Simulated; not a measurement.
The structure below was handed to an optimiser as a first guess. [B2HO2]+ (intended: SMILES O=BB=[OH+]), bond O1-B2 stretched by 0.9 A.

```xyz
5

O      3.2586     0.0876    -0.5853
B      1.2183     0.0160    -0.2017
B     -0.3876    -0.0271     0.0819
O     -1.5669    -0.0295     0.2763
H     -2.5223    -0.0469     0.4286
```
Charge +1, spin multiplicity 1.

Q: Describe the outcome of relaxing it with PBE-D3(BJ)/def2-TZVP, restricted.

A: After 8 energy evaluations the energy has fallen by 179.3 kcal/mol and the intended bonds are there. Against the start: Newly counted as bonds: O1–B2 (2.08 → 1.21 Å). The end point (C∞v): minimum.

Final geometry:
Bonds (Å): O1–B2 1.206, B2–B3 1.636, B3–O4 1.225, O4–H5 0.977; angles (°): O1–B2–B3 180.0, B2–B3–O4 179.9, B3–O4–H5 179.6.

Bonds are judged by distance (1.2 times the sum of covalent radii, 1.32 for bridging hydrogen, 1.5 where pieces are held stiffly; atoms across a flat four-ring of two O, N, S or halogen bridges, and doubly bridged s-block atoms, are not joined).
